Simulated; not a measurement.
`C[Si](C)(F)F` + `N=C=O` → `C[Si](F)(F)N=C=O` + CH₄ at 298.15 K and 1 bar (ligand exchange at the Si–C bond).

Computed with an electronic-structure code on PBE0-D4/def2-TZVP structures; ΔE is electronic, products minus reactants. CBS: MP2 limit from def2 TZ/QZ plus the TZ coupled-cluster correction, frozen cores. This one scheme is used for every species. Each species was taken in one conformer, which may not be the lowest.

```json
{"species": "`C[Si](C)(F)F`", "CCSD(T)/CBS energy (Eh)": "-568.55831", "H − E (kJ/mol)": "230.9", "S (J/(mol·K))": "337.9"}
{"species": "`N=C=O`", "CCSD(T)/CBS energy (Eh)": "-168.51995", "H − E (kJ/mol)": "67.5", "S (J/(mol·K))": "238.3"}
{"species": "`C[Si](F)(F)N=C=O`", "CCSD(T)/CBS energy (Eh)": "-696.65556", "H − E (kJ/mol)": "175.3", "S (J/(mol·K))": "393.6"}
{"species": "CH₄", "CCSD(T)/CBS energy (Eh)": "-40.46206", "H − E (kJ/mol)": "127.4", "S (J/(mol·K))": "186.2"}
```

H − E and S are ideal-gas, rigid-rotor, harmonic terms from PBE0-D4/def2-TZVP, for one conformer and one mirror image of each species. 1 Eh = 2625.50 kJ/mol, R = 8.31446 J/(mol·K).

**Question.** By hand: ΔE, ΔH, ΔS and ΔG.

**Answer.** ΔE = (-696.65556) + (-40.46206) − (-568.55831) − (-168.51995) = -0.03936 Eh = -103.3 kJ/mol. Δ(H − E) = 175.3 + 127.4 − 230.9 − 67.5 = 4.3, so ΔH = -99.0 kJ/mol. ΔS = 393.6 + 186.2 − 337.9 − 238.3 = 3.6 J/(mol·K). ΔG = -99.0 − 298.15 × (3.6)/1000 = -100.1 kJ/mol.

**Question.** By hand: the equilibrium constant, and the temperature at which ΔG would vanish if ΔH and ΔS stayed fixed.

**Answer.** log₁₀ K = −ΔG/(RT ln 10) = 17.5. ΔH and −TΔS have one sign here, so there is no such temperature.

The number of gas molecules stays the same, so ΔS is small and ΔH decides. A doubt of 5 kJ/mol in ΔE shifts log₁₀ K by 0.9 here. Other conformers and mirror images would add mixing entropy, several J/(mol·K) or more a flexible species. Modes under 60 cm⁻¹, often nearly free rotors, make the harmonic entropy too high. These are equilibria of isolated gas molecules and say nothing of rates. Largest T1 diagnostic: 0.018 (customary marks: 0.02 for closed shells, 0.045 for open ones).

ΔS is within the doubt of such terms, so its sign, and with it that verdict, could turn.

Wall times of runs on species here (4 to 11 atoms): PBE0-D4/def2-TZVP relaxation (4 runs), 0.85 to 94 s each; PBE0-D4/def2-TZVP vibrational analysis (4 runs), 1.7 s to 3.6 min each. They ran on 2 to 4 threads of Arm Neoverse V2 (where recorded). Some hosts were shared, so the times are rough. The program was a development build.
